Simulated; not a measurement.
# Counterpoise correction, worked out

The pair of SiH3F (SMILES [SiH3]F, atoms 1–5) and CH3F (SMILES CF, atoms 6–10), both closed shells, in one local arrangement (a lower one may exist), relaxed at PBE0-D4/def2-TZVP:

```xyz
10
angstrom
Si 0.1120 0.0458 -1.9453
F -0.6023 -1.0906 -1.0654
H 1.5500 0.0866 -1.6005
H -0.5507 1.3423 -1.6842
H -0.0609 -0.3382 -3.3685
C -0.1168 -0.0507 1.9773
F 0.4404 0.7975 1.0383
H 0.6728 -0.3999 2.6456
H -0.5749 -0.8933 1.4586
H -0.8697 0.5006 2.5440
```

Computed with an electronic-structure code (basis: def2-TZVPPD); correlated methods freeze the cores.

MP2 total energies in eV:

| system | geometry | basis functions | energy |
| --- | --- | --- | --- |
| pair | pair | all | -14426.39038 |
| SiH3F | as in the pair | all (partner as ghosts) | -10629.26040 |
| CH3F | as in the pair | all (partner as ghosts) | -3797.03451 |
| SiH3F | as in the pair | its own | -10629.24694 |
| CH3F | as in the pair | its own | -3797.02556 |
| SiH3F | free (PBE0-D4 minimum) | its own | -10629.24928 |
| CH3F | free (PBE0-D4 minimum) | its own | -3797.02361 |

(1) Work out the interaction energy with and without the counterpoise correction, the superposition error, and the binding energy from the relaxed fragments.

The T1 diagnostic stays at or below 0.012.

Results:

(1) Without correction: -14426.39038 − (-10629.24694) − (-3797.02556) = -0.11788 eV.
With correction (each fragment in the whole basis): -14426.39038 − (-10629.26040) − (-3797.03451) = -0.09547 eV = -2.20 kcal/mol.
The superposition error is the difference, 0.02241 eV, 19 % of the uncorrected value: each fragment borrows its partner's functions.
Deformation from the free shapes: 0.00234 eV for SiH3F and -0.00195 eV for CH3F (a small negative value is possible, since the free shapes are minima of another method).
Binding energy from relaxed fragments: -0.09547 + 0.00234 + (-0.00195) = -0.09508 eV = -2.19 kcal/mol (electronic, without zero-point energy; negative means bound). For comparison, the corrected interaction energy by CCSD(T) at an estimated basis limit (MP2 extrapolated from triple and quadruple zeta, plus CCSD(T) − MP2 in triple zeta) is -0.114 eV.

For scale, one of the runs: CCSD(T)/def2-TZVPPD, 267 basis functions, launched by `dft run in.yaml --threads 4 --pin off --events-out ev --progress --plain --max-ram 9574MiB`. Time: 40 s of wall clock on 4 CPU threads of an AMD EPYC 9R45; the host was shared. Peak host memory: 6.8 GiB.
